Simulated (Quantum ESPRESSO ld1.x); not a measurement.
The numbers below are computed, except where a source is named.
Am45+, 50 electrons, occupied as [Kr] 4d10 4f4. Level of theory: Dirac Kohn-Sham, PW91, spin-unpolarised, spherical densities, point nucleus; open shells are shared between the two j in proportion to 2j + 1 (ld1.x of Quantum ESPRESSO 7.5).

X-ray form factor f0, the Fourier transform of the density (f0(0) = 50):

| sin(theta)/lambda (1/angstrom) | f0 (electrons) |
|---|---|
| 0.05 | 49.949 |
| 0.1 | 49.798 |
| 0.15 | 49.548 |
| 0.2 | 49.201 |
| 0.25 | 48.760 |
| 0.3 | 48.229 |
| 0.4 | 46.917 |
| 0.5 | 45.310 |
| 0.6 | 43.462 |
| 0.8 | 39.271 |
| 1 | 34.814 |
| 1.25 | 29.482 |
| 1.5 | 24.905 |
| 2 | 18.626 |

Run time: the run behind this took 1.4 s (wall time) on one thread (processor not recorded).
